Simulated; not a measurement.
# Ligand exchange: BH(CH3)F + Si(CH3)(SiH3)F2 → BH(CH3)(SiH3) + Si(CH3)F3

Species: BH(CH3)F, singlet; Si(CH3)(SiH3)F2, singlet; BH(CH3)(SiH3), singlet; Si(CH3)F3 (methyltrifluorosilane), singlet. The partners trade F for SiH3: B–F and Si–SiH3 bonds give way to B–SiH3 and Si–F.

Shapes, held fixed at every level: PBE0-D4/def2-TZVP. Programs: an electronic-structure code. The zero-point and thermal change to 298 K, harmonic and unscaled (PBE0-D4/def2-TZVP), is -2.2 kJ/mol.

```tsv
level	kind	ΔH(298 K) (kJ/mol)	less CCSD(T)/CBS estimate	core time (sum over the molecules)
HF/def2-SVP	Hartree–Fock	+16.8	+22.5	–
HF/def2-TZVPP	Hartree–Fock	-9.8	-4.1	–
PBE-D4/def2-TZVPP	GGA	+12.2	+17.9	22 s
BHLYP-D4/def2-TZVPP	global hybrid	-1.0	+4.7	22 s
wB97M-V/def2-TZVPP	range-separated hybrid	-1.2	+4.5	81 s
wB97X-V/def2-TZVPP	range-separated hybrid	+1.9	+7.6	59 s
CCSD(T)/CBS estimate	coupled cluster or CI	-5.7	0.0	12 min
```

The highest level, CCSD(T)/CBS estimate, gives ΔH(298 K) = -5.7 kJ/mol; the levels span -9.8 to +16.8. They disagree on the sign: 3 of 7 are positive. The column of differences is taken from that level and isn't an error. No measured value is set beside it here. The CBS estimate extrapolates MP2 from def2-TZVPP and def2-QZVPP and adds CCSD(T) − MP2 in the triple-zeta set, cores frozen. Core time is wall time times threads, on shared x86 and Arm servers, and rough.

Timing: 28 of the runs behind this (inputs of 7 to 11 atoms) took 1.3 s to 2.8 min of wall time each (median 5.2 s), on 2 to 4 threads of AMD EPYC 7R13 or Arm Neoverse V1 (where recorded). Of these: BHLYP-D4/def2-TZVPP single point (4 runs), 1.3 to 3.2 s each; PBE0-D4/def2-TZVP vibrational analysis (4 runs), 48 s to 2.3 min each. This isn't a like-for-like benchmark. Some hosts were shared, so the times are rough. The program was a development build.
